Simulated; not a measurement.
Consider the substitution at a C–B bond: `C[BH][AlH][OH]` + `[OH][Ti]([F])([F])[SeH]` → `C[Se][Ti]([OH])([F])[F]` + `[BH2][AlH][OH]`.

Computed with an electronic-structure code on PBE0-D4/def2-TZVP structures; ΔE is electronic, products minus reactants. CBS: MP2 limit from def2 TZ/QZ plus the TZ coupled-cluster correction, frozen cores. DFT in def2-TZVPP. B3LYP here is the variant with VWN-RPA as its local correlation; programs differ in this. For Se, Ti outer-core shells are correlated without core-valence functions, which leaves a few kJ/mol of doubt a bond. Scalar relativity is left out up to krypton. Each species was taken in one conformer, which may not be the lowest.

| level | ΔE (eV) |
| --- | --- |
| B3LYP-D4 | 0.53 |
| ωB97X-V | 0.55 |
| ωB97M-V | 0.58 |
| HF/def2-TZVPP | 0.53 |
| SCS-MP2/def2-TZVPP | 0.46 |
| CCSD/def2-TZVPP | 0.52 |
| HF/def2-QZVPP | 0.53 |
| MP2/CBS(def2) | 0.48 |

What does CCSD(T)/CBS give? (Estimate.)

Computed: +0.50 eV. The listed levels differ from it by 0.03, 0.05, 0.08, 0.03, -0.04, 0.02, 0.03, -0.02 eV.

Largest T1 diagnostic among the species: 0.023, so the coupled-cluster value is less sure than usual.

The D4 term adds −0.04 eV with B3LYP and −0.02 eV with PBE0; it sums over pairs of atoms, weighted by their polarisabilities, and B3LYP, whose exchange is more repulsive, gets the larger term. In def2-TZVPP, CCSD(T) changes the Hartree–Fock value by −0.03 eV (the triples alone add −0.02 eV) and MP2 changes it by −0.05 eV.

CCSD(T)/CBS has its own doubt, a few kJ/mol and more with outer-core shells, so smaller differences from it don't rank the levels.

Wall times of runs on species here (7 to 10 atoms): PBE0-D4/def2-TZVPP single point (4 runs), 1.8 to 6 s each on 2 threads, plus one NVIDIA H100 GPU for one of the runs; PBE0-D4/def2-TZVP vibrational analysis (2 runs), 46 s to 1.8 min each on 2 threads. They ran on various AMD EPYC and Arm Neoverse processors. The hosts and some GPUs were shared, so the times are rough. The program was a development build.
